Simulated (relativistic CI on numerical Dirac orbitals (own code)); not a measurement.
# Og83+: computed level list

Calculated at this level of theory: Dirac-Coulomb-Breit CI, KLI orbitals optimised for each configuration, model QED, unscaled Slater integrals (own radial code, finite nucleus).

Configurations in the expansion (outside the closed core [Ar] 3d10): 4s²4p⁵, 4s²4p⁴4d, 4s4p⁶, 4s²4p⁴4f, 4s4p⁵4d, 4s4p⁵4f, 4s²4p³4d4f, 4s4p⁴4d², 4p⁶4d, 4s²4p⁴5s, 4p⁶4f, 4s4p⁴4f², 4s²4p³4f5s, 4s²4p⁴5p, 4p⁵4d4f, 4s4p⁴4d5s, 4s²4p⁴5d, 4p⁶5s, 4s4p⁵5s, 4s²4p⁴5f, 4s²4p⁴5g, 4s4p⁵5p, 4s²4p⁴6s, 4p⁵4f5s, 4s4p⁵5d, 4s²4p⁴6p, 4s4p⁴5s², 4s²4p³4d², 4s²4p²4d³, 4s²4p²4d²4f, 4s4p³4d³, 4s4p³4d²4f, 4s²4p²4d²5s, 4p⁵4d², 4p⁴4d³, 4p⁴4d²4f, 4p⁴4d²5s, 4s²4p³5s², 4s²4p²4d5s², 4s²4p²4f5s², 4s4p³4d5s², 4s4p³4f5s², 4p⁵4d5s, 4p⁴4d4f5s, 4p⁴4d5s². Double excitations out of closed p, d and f shells are left out; levels of such configurations are missing from the list, as are those of other unlisted configurations, and high levels can miss mixing partners. These lack a partner that the ground configuration has and come out too high: 4s²4p⁴5p, 4s²4p⁴5d, 4s4p⁵5s, 4s²4p⁴5f, 4s²4p⁴5g.

The lowest level is 4s²4p⁵ ²P°3/2, with 100 % of that term; Hund's rules for 4s²4p⁵ give ²P° with J = 3/2, in agreement.

| No. | Configuration | Term | J | E (eV) | % | Landé g | Lifetime (s) |
| --- | --- | --- | --- | --- | --- | --- | --- |
| 1 | 4s²4p⁵ | ²P° | 3/2 | 0.00 | 100 | 1.317 |  |
| 2 | 4s²4p⁴4d | ²D | 3/2 | 318.37 | 34 | 1.175 | 5.97e-11 |
| 3 | 4s²4p⁴4d | ⁴D | 5/2 | 325.73 | 32 | 1.138 | 2.00e-11 |
| 4 | 4s²4p⁴4d | ⁴P | 1/2 | 326.10 | 53 | 1.795 | 6.38e-12 |
| 5 | 4s²4p⁴4d | ²F | 7/2 | 327.22 | 38 | 1.091 | 6.66e-03 |
| 6 | 4s²4p⁴4d | ²D | 3/2 | 344.67 | 66 | 0.816 | 3.75e-11 |
| 7 | 4s²4p⁴4d | ²F | 7/2 | 535.07 | 50 | 1.239 | 1.88e-08 |
| 8 | 4s²4p⁴4d | ⁴F | 9/2 | 536.62 | 67 | 1.244 | 1.94e-08 |
| 9 | 4s²4p⁴4d | ²P | 1/2 | 546.67 | 64 | 1.072 | 7.27e-13 |
| 10 | 4s²4p⁴4d | ²D | 5/2 | 562.23 | 57 | 1.198 | 5.44e-10 |
| 11 | 4s²4p⁴4d | ²P | 3/2 | 573.44 | 45 | 1.203 | 2.17e-13 |
| 12 | 4s²4p⁴4d | ²D | 5/2 | 580.05 | 64 | 1.199 | 1.49e-13 |
| 13 | 4s²4p³4d² | ⁴F° | 3/2 | 649.38 | 27 | 0.896 | 1.02e-11 |
| 14 | 4s²4p³4d² | ²F° | 5/2 | 656.89 | 24 | 0.976 | 6.79e-12 |
| 15 | 4s²4p³4d² | ⁴D° | 1/2 | 657.05 | 48 | 0.231 | 4.04e-12 |
| 16 | 4s²4p³4d² | ²G° | 7/2 | 657.81 | 27 | 1.020 | 1.48e-11 |
| 17 | 4s²4p³4d² | ²P° | 3/2 | 677.13 | 24 | 1.323 | 7.94e-12 |
| 18 | 4s²4p³4d² | ⁴G° | 9/2 | 863.82 | 32 | 1.159 | 1.85e-11 |
| 19 | 4s²4p³4d² | ²F° | 7/2 | 867.11 | 22 | 1.187 | 3.92e-12 |
| 20 | 4s²4p³4d² | ⁴D° | 5/2 | 875.97 | 26 | 1.351 | 4.27e-12 |
| 21 | 4s²4p³4d² | ²F° | 5/2 | 876.84 | 22 | 1.115 | 1.01e-12 |
| 22 | 4s²4p³4d² | ⁴D° | 3/2 | 878.13 | 32 | 1.077 | 6.57e-13 |
| 23 | 4s²4p³4d² | ⁴P° | 1/2 | 878.35 | 38 | 1.516 | 5.73e-13 |
| 24 | 4s²4p³4d² | ²H° | 11/2 | 878.81 | 43 | 1.122 | 6.10e-11 |
| 25 | 4s²4p³4d² | ²F° | 7/2 | 880.83 | 27 | 1.078 | 1.68e-12 |
| 26 | 4s²4p³4d² | ²G° | 9/2 | 883.76 | 23 | 1.064 | 1.43e-12 |
| 27 | 4s²4p³4d² | ²G° | 7/2 | 892.54 | 18 | 1.108 | 2.98e-13 |
| 28 | 4s²4p³4d² | ²F° | 5/2 | 896.31 | 26 | 1.042 | 3.38e-13 |
| 29 | 4s²4p³4d² | ²P° | 3/2 | 901.17 | 19 | 1.326 | 2.01e-13 |
| 30 | 4s²4p³4d² | ²F° | 5/2 | 902.41 | 22 | 1.051 | 3.78e-13 |
| 31 | 4s²4p³4d² | ²D° | 3/2 | 908.04 | 25 | 0.978 | 3.31e-13 |
| 32 | 4s²4p⁴4f | ⁴D° | 1/2 | 910.08 | 27 | 0.585 | 4.16e-13 |
| 33 | 4s²4p⁴4f | ²F° | 5/2 | 913.03 | 38 | 0.996 | 2.32e-13 |
| 34 | 4s²4p⁴4f | ⁴D° | 3/2 | 916.47 | 29 | 0.958 | 2.36e-13 |
| 35 | 4s²4p⁴4f | ⁴D° | 1/2 | 922.10 | 36 | 0.372 | 2.44e-13 |
| 36 | 4s²4p⁴4f | ⁴F° | 7/2 | 927.59 | 26 | 1.082 | 1.60e-13 |
| 37 | 4s²4p⁴4f | ²G° | 9/2 | 937.54 | 22 | 1.067 | 1.16e-13 |
| 38 | 4s²4p⁴4f | ²F° | 5/2 | 946.82 | 45 | 0.903 | 1.69e-13 |
| 39 | 4s²4p⁴4f | ⁴G° | 11/2 | 980.79 | 65 | 1.199 | 1.09e-12 |
| 40 | 4s²4p⁴4f | ²G° | 9/2 | 980.90 | 49 | 1.185 | 8.81e-13 |
| 41 | 4s²4p⁴4f | ²D° | 3/2 | 989.68 | 52 | 1.001 | 9.09e-13 |
| 42 | 4s²4p⁴4f | ²F° | 7/2 | 991.26 | 61 | 1.140 | 9.67e-13 |
| 43 | 4s²4p²4d³ | ⁴F | 3/2 | 991.30 | 32 | 0.763 | 3.62e-12 |
| 44 | 4s²4p⁴4f | ²D° | 5/2 | 996.25 | 46 | 1.106 | 1.02e-12 |
| 45 | 4s²4p⁴4f | ²F° | 7/2 | 1005.49 | 59 | 1.140 | 9.22e-13 |
| 46 | 4s²4p³4d² | ⁴G° | 11/2 | 1094.43 | 44 | 1.212 | 4.07e-13 |
| 47 | 4s²4p³4d² | ²D° | 5/2 | 1103.34 | 30 | 1.212 | 3.22e-13 |
| 48 | 4s²4p³4d² | ²F° | 7/2 | 1103.91 | 31 | 1.224 | 3.85e-13 |
| 49 | 4s²4p³4d² | ⁴F° | 9/2 | 1111.54 | 42 | 1.208 | 1.70e-13 |
| 50 | 4s²4p³4d² | ²P° | 1/2 | 1122.20 | 48 | 0.987 | 1.49e-13 |
| 51 | 4s²4p³4d² | ²P° | 3/2 | 1132.22 | 34 | 1.286 | 3.03e-13 |
| 52 | 4s²4p³4d² | ²D° | 5/2 | 1139.01 | 32 | 1.148 | 1.52e-13 |
| 53 | 4s²4p³4d² | ²F° | 7/2 | 1143.14 | 34 | 1.175 | 9.84e-14 |
| 54 | 4s²4p³4d² | ²P° | 3/2 | 1150.62 | 32 | 1.244 | 9.81e-14 |
| 55 | 4s²4p²4d³ | ²H | 9/2 | 1207.45 | 21 | 0.997 | 1.67e-12 |
| 56 | 4s²4p²4d³ | ⁴F | 5/2 | 1208.30 | 27 | 1.048 | 6.84e-13 |
| 57 | 4s²4p²4d³ | ²G | 7/2 | 1209.32 | 19 | 0.999 | 1.51e-12 |
| 58 | 4s²4p²4d³ | ⁴P | 3/2 | 1213.87 | 16 | 1.102 | 5.30e-13 |
| 59 | 4s²4p²4d³ | ⁴P | 1/2 | 1217.59 | 24 | 1.499 | 4.74e-13 |
| 60 | 4s²4p³4d4f | ²H | 9/2 | 1221.60 | 28 | 0.901 | 1.29e-11 |
| 61 | 4s²4p³4d4f | ⁴H | 7/2 | 1226.44 | 33 | 0.848 | 2.03e-12 |
| 62 | 4s²4p²4d³ | ²D | 5/2 | 1229.21 | 15 | 1.046 | 1.84e-12 |
| 63 | 4s²4p³4d4f | ⁴G | 5/2 | 1235.40 | 41 | 0.723 | 2.73e-12 |
| 64 | 4s²4p³4d4f | ²I | 11/2 | 1235.69 | 29 | 0.969 | 1.84e-11 |
| 65 | 4s²4p³4d4f | ⁴D | 1/2 | 1238.20 | 38 | 0.579 | 3.74e-13 |
| 66 | 4s²4p³4d4f | ²D | 3/2 | 1238.83 | 22 | 0.956 | 3.19e-13 |
| 67 | 4s²4p³4d4f | ²F | 5/2 | 1241.37 | 21 | 1.006 | 2.56e-13 |
| 68 | 4s²4p³4d4f | ²G | 7/2 | 1241.84 | 26 | 0.996 | 4.58e-13 |
| 69 | 4s²4p³4d4f | ⁴G | 5/2 | 1249.93 | 31 | 0.848 | 2.49e-13 |
| 70 | 4s²4p³4d4f | ⁴F | 3/2 | 1253.65 | 40 | 0.648 | 2.43e-13 |

Energies count from the lowest computed level; ° marks odd parity; lifetimes are radiative, by E1, M1, E2, M2, E3 decay to levels of this space only.

The mean weight of the leading LS term, summed over parents, in these 70 levels is 36 %, and that of the leading jj configuration (from the same eigenvectors) 91 %, so jj coupling describes them better and the LS labels are nominal.

At this charge energies of transitions that change n are usually good to better than 1 %, and those within a shell (Δn = 0) to a few per cent.

LS names give the leading component of a level, which can be under half, so a name can repeat, a term be missing and a line seem to break the LS rules.

Time and hardware: the run behind this took 18 s on one thread of AMD EPYC 7R43 (Zen 3). The host was shared with other jobs, which can slow a run.
